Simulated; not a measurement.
The numbers below are computed, except where a source is named.
All-electron atom: Se IV in [Ar] 3d8 4s2 4p1 4d2 (not the ground configuration).

Level of theory: scalar-relativistic Kohn-Sham, PBEsol, spin-polarised, spherical densities, point nucleus; open shells are filled with parallel spins first (a radial shooting solver on a logarithmic mesh with Libxc functionals).

Energy parts (Ry):
total: -4840.11225
kinetic: 4939.34201
electron-nucleus: -11525.33756
Hartree: 1913.05279
exchange-correlation: -167.16950

Orbitals (lengths in bohr, moments of r in powers of bohr; <r^-3> diverges for s and p1/2):
orbital  occ.  eigenvalue (Ry)   <r^-3>       <r^4>      <r>
1s up       1        -923.9732        -  0.00001767  0.04411
1s down     1        -923.9643        -  0.00001767  0.04411
2s up       1        -123.8140        -    0.003553   0.1961
2s down     1        -123.6377        -    0.003541   0.1959
2p up       3        -109.6041     1225    0.002584   0.1712
2p down     3        -109.4674     1227    0.002573   0.1711
3s up       1        -20.86921        -      0.2096   0.5638
3s down     1        -20.61211        -      0.2111   0.5649
3p up       3        -16.39903    184.2      0.2469   0.5740
3p down     3        -16.14150    182.6      0.2492   0.5754
3d up       5         -9.03825    22.34      0.3564   0.5841
3d down     3         -8.76275    22.15      0.3628   0.5869
4s up       1         -4.51281        -       9.727    1.506
4s down     1         -4.26151        -       9.729    1.502
4p up       1         -3.42540    23.80       15.63    1.681
4p down     0         -3.16771    24.10       16.06    1.685
4d up       2         -1.90130    1.972       49.67    2.203
4d down     0         -1.65944    1.884       57.91    2.272
5s up       0         -1.58892        -       212.5    3.311
5p up       0         -1.26860    5.880       363.9    3.783
4f up       0         -0.84441  0.06190       405.1    3.698

The highest occupied level is 4d up at -25.868 eV. The configuration is held as typed, so some empty levels lie below it. Spin moment in Bohr magnetons: 5.

Run time: the run behind this took 0.21 s on one thread of AMD EPYC 7R43. The host was shared, so the time is rough.
